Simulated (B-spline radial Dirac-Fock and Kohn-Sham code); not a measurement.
## Total and shell-resolved photoionisation of Bh⁴⁺

System: the Bh⁴⁺ ion, [Rn] 5f14 6d3 (predicted ground configuration).

Method: a relativistic central-field model (Hartree-Slater potential of the initial state, Latter tail, multipole expansion of the photon field, Dirac-Fock thresholds). Computed with an atomic code on a B-spline grid.

Computed thresholds (eV): K 168887.1, L1 33828.8, L2 32783.6, L3 24501.0, M1 9058.7, M2 8574.7, M3 6579.2, M4 5844.2, M5 5487.3, N1 2588.2, N2 2358.2, N3 1796.2, N4 1440.4, N5 1345.3, N6 876.2, N7 849.5, O1 682.2, O2 581.8, O3 430.0, O4 282.4, O5 260.0, O6 87.98, O7 83.98, P1 151.7, P2 116.1, P3 86.34, P4 48.01, P5 46.06.

| photon energy (eV) | total (b) | K (%) | L (%) | M (%) | N (%) | O (%) | P (%) |
| --- | --- | --- | --- | --- | --- | --- | --- |
| 82 | 859200 | – | – | – | – | – | 100.0 |
| 100 | 1.940e+07 | – | – | – | – | 95.0 | 5.0 |
| 110 | 2.491e+07 | – | – | – | – | 97.1 | 2.9 |
| 300 | 825900 | – | – | – | – | 78.4 | 21.6 |
| 600 | 1.108e+06 | – | – | – | – | 94.2 | 5.8 |
| 800 | 917400 | – | – | – | – | 95.2 | 4.8 |
| 1400 | 2.401e+06 | – | – | – | 82.0 | 17.1 | 0.9 |
| 1710 | 1.755e+06 | – | – | – | 82.5 | 16.6 | 0.9 |
| 2000 | 1.355e+06 | – | – | – | 83.0 | 16.1 | 0.9 |
| 4000 | 295900 | – | – | – | 81.2 | 17.5 | 1.3 |
| 5770 | 269900 | – | – | 53.8 | 36.9 | 8.5 | 0.8 |
| 6780 | 292100 | – | – | 71.0 | 23.0 | 5.4 | 0.5 |
| 14900 | 44220 | – | – | 72.8 | 21.1 | 5.4 | 0.7 |
| 40000 | 13150 | – | 73.1 | 19.6 | 5.6 | 1.5 | 0.3 |
| 80000 | 2250 | – | 74.1 | 18.8 | 5.4 | 1.5 | 0.3 |
| 152000 | 423.3 | – | 74.3 | 18.6 | 5.3 | 1.5 | 0.3 |
